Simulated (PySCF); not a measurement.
Cl2In (SMILES [Cl][In][Cl]), doublet, at a GFN2-xTB geometry (such geometries of metal compounds can be far from the true shape) (the spin is typed, not shown lowest) (core potentials on In); SVWN5/def2-SVP in PySCF.

This input is right and runs as meant.

Input for PySCF:
```python
from pyscf import gto, scf, dft

mol = gto.Mole()
mol.atom = '''
In
Cl 1 2.406122
Cl 1 2.406122 2 115.830029
'''
mol.basis = 'def2-svp'
mol.ecp = {'In': 'def2-svp'}
mol.charge = 0
mol.spin = 1
mol.verbose = 4
mol.build()

mf = dft.UKS(mol)
mf.xc = 'lda,vwn'
mf.kernel()
```

It converges to -1107.04258 Eh.

Edit:
```diff
 mol.spin = 1
+mol.max_memory = 4
 mol.build()
```

**Question.** What does the program do after this edit?

**Answer.** max_memory was typed in GB, but PySCF reads MB. The program accepts it and gives the same energy as the correct input, -1107.04258 Eh, so here the slip leaves the result unchanged, but the run is slower (about 9 s against 3 s; rough timings on a shared machine).

Edit:
```diff
 '''
-mol.basis = 'def2-svp'
-mol.ecp = {'In': 'def2-svp'}
+mol.basis = 'de2-svp'
 mol.charge = 0
```

**Question.** What happens when this is run?

**Answer.** The basis name is misspelt as de2-svp. The program stops before any SCF cycle: `pyscf.lib.exceptions.BasisNotFoundError: de2-svp`.

Edit:
```diff
 mf.xc = 'lda,vwn'
+mf.disp = 'd3-bj'
 mf.kernel()
```

**Question.** What does the program do after this edit?

**Answer.** The dispersion key is misspelt. The program stops before any SCF cycle: `ValueError: Unknown dispersion version d3-bj.`.
